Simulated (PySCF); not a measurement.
# Dipole response of Mt(93+) (meitnerium, charge +93)

[Ne] 3s2 3p4, high-spin 3P determinant. Computed with PySCF 2.14 in an uncontracted even-tempered set (16 s from 38 bohr⁻², ratio 2.5; 13 p from 49 bohr⁻², ratio 2.5; 4 d from 190 bohr⁻², ratio 2.7; 4 f from 290 bohr⁻², ratio 2.7), with the spin-free X2C one-electron Hamiltonian (Gaussian nucleus). Coupled (time-dependent) response in atomic units; α is the mean over directions.

| method | mean α (bohr³) | α xx, yy, zz | C₆ (like pair) | S(−4) |
| --- | --- | --- | --- | --- |
| UHF | 0.0002066 | 0.0002291, 0.0001617, 0.0002291 | 3.275e-06 | 2.692e-08 |
| PBE0 | 0.0002065 | 0.0002287, 0.0001621, 0.0002287 | 3.271e-06 | 2.689e-08 |

S(−4) is the Cauchy moment in α(ω) = α(0) + S(−4) ω² + …

Spin-orbit coupling is absent.

α(iu) at PBE0:

```
u (hartree)  α(iu) (bohr³)
          0      0.0002065
       10.0      0.0002038
       20.0      0.0001963
       40.0      0.0001717
       60.0      0.0001432
       80.0      0.0001177
        100      9.733e-05
        150      6.470e-05
        200      4.742e-05
        300      3.088e-05
        500      1.849e-05
```

A single London oscillator, α(iu) = α/(1 + u²/ω²), gives C₆ = (3/4) ω α². Matching the computed C₆ needs ω = 4 × 3.271e-06 / (3 × 0.0002065²) = 102 hartree.

For an ion, C₆ is the dispersion term alone; charge-induced terms of lower order in 1/R come first.

The components differ because the open shell of this determinant is not spherical; for a pure term their mean is the scalar polarisability.

Spin-orbit coupling is strong in this species (close to jj coupling), so the high-spin LS determinant is a model state, not a physical level.
